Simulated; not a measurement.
```yaml
crystal:
  periodic: [false, false, false]
  atoms:
    - {symbol: P, position_ang: [-0.687874, -2.258693, 0.749593]}
    - {symbol: P, position_ang: [1.889930, -1.343292, -2.667345]}
    - {symbol: P, position_ang: [-2.327455, 1.719708, -0.236181]}
    - {symbol: P, position_ang: [1.906392, 1.116223, 1.064646]}
    - {symbol: Ga, position_ang: [-1.891374, -0.438203, -0.067671]}
    - {symbol: Ga, position_ang: [0.074583, -2.007861, -1.479402]}
    - {symbol: Ga, position_ang: [0.596306, -0.653375, 1.889657]}
    - {symbol: Ga, position_ang: [2.037143, -0.088765, -0.863172]}
    - {symbol: Ga, position_ang: [-0.133148, 2.119746, 0.196433]}
    - {symbol: I, position_ang: [-2.332792, -2.054922, -2.578458]}
    - {symbol: I, position_ang: [0.243853, -0.586498, 4.376090]}
    - {symbol: I, position_ang: [0.624446, 4.475930, -0.384190]}
basis:
  gaussian: {orbitals: def2-TZVP}
magnetization: {spin_polarized: true, initial_magnetization: 2}
hamiltonian: {xc: pbe0, dispersion: d4}
scf: {omitted_lower_state_checks: [starts]}
output: {orbitals: {seedname: orbitals}}
```

```sh
$ dft run in.yaml --threads 4 --pin off --events-out ev --progress --plain --max-ram 6963MiB
```

**Question.** Does this run fit into the memory that it is given?

**Answer.** No. It has 538 basis functions, and the program plans for 15 GiB where 7 GiB are given.

Time and hardware: the PBE0-D4/def2-TZVP single point behind this (12 atoms in its input) lasted 12 s of wall time on 4 threads of Intel Xeon at 2.8 GHz. The host was shared with other jobs. The program was a development build.
